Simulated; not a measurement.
Geometry optimisation, RKS CAM-B3LYP-D4/STO-3G.

input.yaml

```yaml
crystal:
  periodic: [false, false, false]
  atoms:
    - { symbol: C, position_ang: [1.3992, -2.0328, -0.7252] }
    - { symbol: "N", position_ang: [1.5937, -0.7737, 0.0351] }
    - { symbol: B, position_ang: [0.3238, 0.1264, 0.0293] }
    - { symbol: Si, position_ang: [-0.1662, 1.0412, -1.5791] }
    - { symbol: Si, position_ang: [-0.5716, 0.4336, 1.6998] }
    - { symbol: "N", position_ang: [-1.9549, 1.5647, 1.4576] }
    - { symbol: H, position_ang: [0.5263, -2.5578, -0.302] }
    - { symbol: H, position_ang: [2.29, -2.6183, -0.6987] }
    - { symbol: H, position_ang: [1.1507, -1.7364, -1.7632] }
    - { symbol: H, position_ang: [2.3737, -0.2371, -0.3999] }
    - { symbol: H, position_ang: [-0.2199, 2.4842, -1.3347] }
    - { symbol: H, position_ang: [-1.5951, 0.6182, -1.8694] }
    - { symbol: H, position_ang: [0.5996, 0.7109, -2.7102] }
    - { symbol: H, position_ang: [0.3343, 1.052, 2.6994] }
    - { symbol: H, position_ang: [-1.067, -0.8555, 2.2493] }
    - { symbol: H, position_ang: [-2.4114, 1.7065, 2.4051] }
    - { symbol: H, position_ang: [-2.6241, 1.0737, 0.8471] }
basis:
  gaussian: { orbitals: STO-3G }
hamiltonian:
  xc: cam_b3lyp
  dispersion: d4
relax:
  f_tol: 0.02
  max_steps: 40
output:
  orbitals: {}
```

Run as:

```bash
$ dft run input.yaml --threads 1 --pin off --max-ram 2048MiB --backend cpu --events-out ev --progress --plain --runs-dir out
```

**Question.** Where does it end, and by what steps?

**Answer.** The forces met the threshold. Limits of this set-up: minimal basis. After 21 steps the energy has fallen by 2.435 eV; H9 moved furthest, 1.69 Å.

| step | energy less start (eV) | largest force component (eV/Å) | accepted |
| --- | --- | --- | --- |
| 0 | 0.0000 | 2.974 | yes |
| 1 | -0.5722 | 1.335 | yes |
| 2 | -0.7555 | 1.340 | yes |
| 3 | -0.9832 | 1.494 | yes |
| 4 | -1.2795 | 1.644 | yes |
| 5 | -1.5401 | 1.720 | yes |
| 6 | -1.7824 | 1.514 | yes |
| 7 | -2.0224 | 2.281 | yes |
| 8 | -2.2018 | 1.412 | yes |
| 9 | -2.3421 | 0.569 | yes |
| 10 | -2.4149 | 0.276 | yes |
| 11 | -2.4253 | 0.128 | yes |
| 12 | -2.4279 | 0.145 | yes |
| 13 | -2.4301 | 0.110 | yes |
| 14 | -2.4314 | 0.051 | yes |
| 15 | -2.4332 | 0.050 | yes |
| 16 | -2.4339 | 0.063 | yes |
| 17 | -2.4345 | 0.059 | yes |
| 18 | -2.4349 | 0.046 | yes |
| 19 | -2.4352 | 0.027 | yes |
| 20 | -2.4353 | 0.024 | yes |
| 21 | -2.4354 | 0.018 | yes |

```xyz
17
Properties=species:S:1:pos:R:3
C 1.584 -2.028 -0.041
N 1.104 -0.831 -0.794
B 0.184 0.124 -0.399
Si -0.209 1.590 -1.643
Si -0.692 0.001 1.355
N -1.763 1.396 1.574
H 1.053 -2.088 0.918
H 2.667 -1.955 0.154
H 1.391 -2.949 -0.615
H 1.574 -0.773 -1.724
H 0.268 2.854 -1.146
H -1.623 1.730 -1.875
H 0.412 1.376 -2.927
H 0.240 0.034 2.456
H -1.408 -1.253 1.499
H -2.335 1.313 2.445
H -2.466 1.460 0.804
```

Whether the end is a true minimum wasn't checked by a vibrational analysis.

The run took 2.4 min on 1 thread of Intel(R) Xeon(R) Platinum 8259CL CPU @ 2.50GHz (Skylake/Cascade Lake), with other jobs on the host, peak memory 0.19 GiB.
